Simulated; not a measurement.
H₈NO₂ScSi₂ (`[NH2][Sc]([O][SiH3])[O][SiH3]`). Total charge 0; spin multiplicity 1.

```xyz
14

N     1.433   -1.334   -1.874
Sc    0.389   -0.363   -0.508
O     0.605   -0.873    1.308
Si    0.708   -1.238    2.890
O    -0.768    1.023   -1.095
Si   -1.779    2.235   -1.490
H     1.414   -1.168   -2.872
H     2.085   -2.091   -1.705
H    -0.023   -0.236    3.715
H     0.121   -2.581    3.155
H     2.131   -1.254    3.331
H    -2.440    1.961   -2.796
H    -2.841    2.398   -0.457
H    -1.034    3.520   -1.602
```

(1) List the harmonic frequencies (cm⁻¹, unscaled) at PBE0-D4/def2-TZVP. (An estimate is asked.)

Results:

(1) The calculation gave: 12, 13, 30, 42, 61, 92, 136, 147, 168, 356, 376, 415, 535, 538, 665, 728, 731, 732, 733, 954, 955, 956, 957, 964, 994, 1031, 1062, 1545, 2200, 2201, 2202, 2202, 2207, 2209, 3544, 3633.

Wall times of runs on this molecule (14 atoms): PBE0-D4/def2-TZVP relaxation, 60 s; PBE0-D4/def2-TZVP vibrational analysis, 2.5 min. They ran on one NVIDIA H100 GPU, with 2 threads of AMD EPYC 7R13. The hosts and some GPUs were shared, and the program was a development build.
